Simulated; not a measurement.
Input (r2SCANh/def2-TZVPD):

Input:
```yaml
crystal:
  periodic: [false, false, false]
  atoms:
    - {symbol: C, position_ang: [1.50492706, -0.60466710, -0.07475432]}
    - {symbol: C, position_ang: [1.44770015, 0.91750541, 0.24036628]}
    - {symbol: C, position_ang: [-0.06470589, 0.62140119, 0.42475711]}
    - {symbol: C, position_ang: [0.12960980, -0.71401574, 0.12316742]}
    - {symbol: C, position_ang: [-1.31589384, -0.96191009, -0.30454618]}
    - {symbol: C, position_ang: [-1.48805331, 0.61285143, -0.15318532]}
    - {symbol: H, position_ang: [2.28835060, -1.23843322, -0.46748317]}
    - {symbol: H, position_ang: [1.68142096, 1.54341397, -0.62461506]}
    - {symbol: H, position_ang: [1.99299505, 1.29271556, 1.10854041]}
    - {symbol: H, position_ang: [-1.45236276, -1.34466810, -1.31581685]}
    - {symbol: H, position_ang: [-1.91659155, -1.55342644, 0.38585634]}
    - {symbol: H, position_ang: [-1.58364837, 1.11280011, -1.12019523]}
    - {symbol: H, position_ang: [-2.29166764, 0.96060734, 0.49888356]}
basis:
  gaussian:
    orbitals: def2-TZVPD
hamiltonian:
  xc: {name: r2SCANh}
magnetization: {spin_polarized: true, initial_magnetization: 1}
output: {forces: true}
```

End of the output:

```
integrals: 0.22 GiB planned
1401 factors; their error is unknown
0.48 GiB of the device are held for the grids
1.64 GiB of device memory are held for the factors and their scratch space
mean field: 2.36 GiB planned
mean field evaluation 1: about -6317.8703 eV, gradient 4.8e1 eV
mean field evaluation 2: about -6307.2928 eV, gradient 6.6e1 eV
mean field evaluation 4: about -6329.0091 eV, gradient 6.4e0 eV
mean field evaluation 8: about -6329.2319 eV, gradient 3.5e-1 eV
mean field evaluation 16: about -6329.1716 eV, gradient 3.8e-3 eV
mean field -6329.17162035 eV, -232.5927669814 hartree, gradient 6.7e-5 eV, S^2 0.814533; 0 other end points of the search recorded, 0 dependent functions left out
the calculation of the forces begins
reference -6329.17163726 eV, -232.5927676027 hartree; 22, 21 occupied and 263, 264 virtual orbitals, 1401 factors
Total energy: -6329.17163726 eV, -232.5927676027 hartree
Atom 0 at     1.504927    -0.604667    -0.074754 Å, force    -0.064516     0.216709     0.022633 eV/Å
Atom 1 at     1.447700     0.917505     0.240366 Å, force    -0.155663    -0.192845     0.009940 eV/Å
Atom 2 at    -0.064706     0.621401     0.424757 Å, force     0.102608    -0.056510    -0.100142 eV/Å
Atom 3 at     0.129610    -0.714016     0.123167 Å, force    -0.177982     0.048010    -0.009574 eV/Å
Atom 4 at    -1.315894    -0.961910    -0.304546 Å, force     0.116773     0.166003     0.042955 eV/Å
Atom 5 at    -1.488053     0.612851    -0.153185 Å, force     0.142535    -0.155109     0.030276 eV/Å
Atom 6 at     2.288351    -1.238433    -0.467483 Å, force     0.025352    -0.003339    -0.002377 eV/Å
Atom 7 at     1.681421     1.543414    -0.624615 Å, force    -0.003656    -0.015718    -0.003017 eV/Å
Atom 8 at     1.992995     1.292716     1.108540 Å, force     0.001865     0.000178    -0.002025 eV/Å
Atom 9 at    -1.452363    -1.344668    -1.315817 Å, force    -0.003590     0.003778     0.000597 eV/Å
Atom 10 at    -1.916592    -1.553426     0.385856 Å, force     0.000873     0.008043     0.002177 eV/Å
Atom 11 at    -1.583648     1.112800    -1.120195 Å, force     0.010658    -0.015899     0.009523 eV/Å
Atom 12 at    -2.291668     0.960607     0.498884 Å, force     0.004743    -0.003300    -0.000966 eV/Å
Dipole moment:    -0.082003     0.026498    -0.191512 e Å
```
